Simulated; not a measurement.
Coupled-cluster diagnostics for Cu(AsH3)(SMe) (CH6AsCuS).

Geometry of the singlet (PBE0-D4/def2-SVP):

```xyz
10

Cu    0.258   -0.728    0.077
As   -0.507   -1.710   -1.849
H    -1.985   -1.732   -2.165
H    -0.246   -3.180   -2.082
H    -0.039   -1.222   -3.201
S     1.018    0.098    1.909
C     0.457    1.836    1.824
H     0.883    2.373    0.963
H     0.800    2.343    2.738
H    -0.640    1.922    1.786
```

Correlated methods freeze 24 core orbitals; core or outer-core shells of As are correlated, in sets that lack core-valence functions.

Task: Estimate the CCSD(T) correlation energy, the shares of MP2 and (T), T1 and the reference's ⟨S²⟩ for: charge 0, singlet, own geometry in def2-TZVP; and the rough time on 4 threads of Arm Neoverse V1 on a shared host.

Result: 
| state | basis | correlation (eV) | MP2 share (%) | (T) share (%) | T1 | ⟨S²⟩ (pure) | wall time |
| --- | --- | --- | --- | --- | --- | --- | --- |
| charge 0, singlet, own geometry | def2-TZVP | -29.991 | 98.0 | 4.0 | 0.021 | 0.00 (0.00) | 89 s |
Customary marks for T1 are 0.02 (closed shells), 0.045 (open shells) and about 0.05 (3d metals). T1 exceeds 0.02 in 1 of 1 rows and 0.045 in 0; the higher it lies, the less the single-reference result can be trusted.
